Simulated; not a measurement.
Question: Charge is removed step by step from the 3d down level of Sb+, starting from [Ar] 3d(up 5, down 5) 4s2 4p6 4d10 5s2 5p2. Calculated with a radial shooting solver on a logarithmic mesh with Libxc functionals: scalar-relativistic Kohn-Sham, PBEsol, spin-polarised, spherical densities, finite nucleus; open shells are filled with parallel spins first (spin-orbit coupling, left out, can overturn this in heavy ions); Fermi nuclear charge, rms radius 4.6802 fm. At the starting occupation the eigenvalue is -524.25 eV. Estimate the energy to remove one whole electron from this level, the eigenvalue at the end, and how far E(n) bends from a straight line.

Answer: Delta-SCF 545.69 eV; final eigenvalue -568.45 eV; the deviation from the straight line is -5.522 eV at 0.5 electron removed, the largest on the grid computed. Slater's transition state (half an electron removed) gives 546.02 eV. Integrating minus the eigenvalue over the occupation (Janak's theorem) gives 546.13 eV. In this scalar-relativistic scheme the density is built from large components alone, so the theorem holds only approximately. The mean slope of the eigenvalue, de/dn, is 44.2 eV per electron.

Time and hardware: 11 timed runs behind this needed 0.21 to 0.23 s of wall time each (median 0.22 s), on one thread (processor not recorded).
